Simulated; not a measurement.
`C[O][GeH]([CH3])[SeH]` + HCl → `C[O][GeH]([Cl])[SeH]` + CH₄  (ligand exchange at a Ge–C bond)

Program: an electronic-structure code. Geometries: PBE0-D4/def2-TZVP. ΔE: electronic, gas phase. CCSD(T)/CBS is the MP2 limit (def2-TZVPP, def2-QZVPP) plus CCSD(T) − MP2 in def2-TZVPP, frozen cores. This one scheme is used for every species. For Ge, Se outer-core shells are correlated without core-valence functions, which leaves a few kJ/mol of doubt a bond. Scalar relativity is left out up to krypton. One conformer a species, not always the lowest.

```csv
species,MP2/def2-QZVPP energy (Eh)
`C[O][GeH]([CH3])[SeH]`,-4632.41213
HCl,-460.33593
`C[O][GeH]([Cl])[SeH]`,-5052.35625
CH₄,-40.42633
```

Q: Work out ΔE.

A: ΔE = (-5052.35625) + (-40.42633) − (-4632.41213) − (-460.33593) = -0.03452 Eh = -0.94 eV. CCSD(T)/CBS gives -0.91 eV.

Largest T1 diagnostic among the species: 0.011.

In def2-TZVPP, CCSD(T) changes the Hartree–Fock value by +0.18 eV (the triples alone add +0.00 eV) and MP2 changes it by +0.14 eV.

Wall times of runs on species here: PBE0-D4/def2-TZVP relaxation (4 runs), 0.65 s to 2 min each. They ran on 2 threads of AMD EPYC 7R13 (where recorded), plus one NVIDIA H100 GPU for 2 of the runs. Some shared hosts and GPUs; development build.
